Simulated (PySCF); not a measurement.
# `[CH3][Ge@H]1[CH2]C(=O)[C@H](F)[CH2]1`, C5H9FGeO

Cartesian coordinates in Å; atom numbers follow the order of the lines, from 1:
```xyz
17

C     2.4703   -0.2649   -0.0061
Ge    0.7218    0.1673    0.8144
C    -0.3057    1.5278   -0.2162
C    -1.6533    0.8802   -0.3665
O    -2.7075    1.4383   -0.2501
C    -1.5004   -0.6220   -0.6183
F    -2.7269   -1.2337   -0.7110
C    -0.6748   -1.2191    0.5128
H     2.3269   -0.5541   -1.0441
H     2.9460   -1.0886    0.5177
H     3.1384    0.5904    0.0248
H     0.8654    0.5337    2.2730
H    -0.4093    2.5162    0.2250
H     0.1389    1.6446   -1.2054
H    -1.0115   -0.7669   -1.5918
H    -0.3062   -2.2082    0.2467
H    -1.3189   -1.3290    1.3853
```

Method used: TDDFT PBE0/def2-SVPD circular dichroism and optical rotation, one conformer, gas phase in PySCF. Geometry: GFN2-xTB.

The calculation is non-relativistic, which matters for the atoms heavier than Zn. States above about 7.3 eV (minus the energy of the highest occupied orbital) lie near or above the ionisation threshold and depend on the basis.

Assign R or S to each stereocentre.

Ge2 S, C6 S.

List the lowest 12 singlet excitations with oscillator and rotatory strengths.

Rotatory strengths R in 10⁻⁴⁰ esu² cm², velocity form and length form (origin at the centre of mass); f in length form.
```tsv
state	E (eV)	λ (nm)	f	R (velocity)	R (length)	main
1	4.33	286	0.001	+27.1	+27.7	HOMO→LUMO 0.95
2	6.58	188	0.014	-16.6	-17.3	HOMO−1→LUMO 0.73, HOMO→LUMO+1 0.15
3	6.63	187	0.026	-11.8	-11.4	HOMO→LUMO+2 0.48, HOMO→LUMO+1 0.22
4	6.77	183	0.006	-11.8	-11.8	HOMO→LUMO+1 0.57, HOMO→LUMO+2 0.29
5	7.03	176	0.022	+7.8	+7.3	HOMO−2→LUMO 0.76, HOMO−3→LUMO 0.16
6	7.09	175	0.003	-0.5	-0.3	HOMO→LUMO+3 0.71, HOMO→LUMO+4 0.11
7	7.21	172	0.020	-13.4	-13.4	HOMO→LUMO+4 0.79, HOMO→LUMO+3 0.14
8	7.39	168	0.008	-29.5	-29.6	HOMO−3→LUMO 0.80, HOMO−2→LUMO 0.16
9	7.87	158	0.006	0.0	-0.7	HOMO→LUMO+5 0.84
10	7.91	157	0.006	-4.6	-4.6	HOMO−1→LUMO+1 0.94
11	7.97	156	0.018	+18.1	+18.3	HOMO−5→LUMO 0.30, HOMO−4→LUMO 0.29
12	8.01	155	0.025	+17.4	+17.5	HOMO−1→LUMO+2 0.51, HOMO−5→LUMO 0.18
```

For state 9 the two forms differ in sign, so the sign of R isn't settled.

Among the states computed, the strongest CD band (largest |R|) is state 8. The largest dissymmetry factor in size, g = 4R/(D+G), with D and G the electric and magnetic dipole strengths, is +0.15 for state 1 (velocity form, f = 0.001), among bands with |R| over 0.5. The mirror image has the same energies and oscillator strengths and all R with the opposite sign.

The PySCF run behind this (17 atoms in its input) took 2.4 min of wall time on one thread of Arm Neoverse V1, with a peak memory of 1.1 GiB. The host was shared with other jobs.
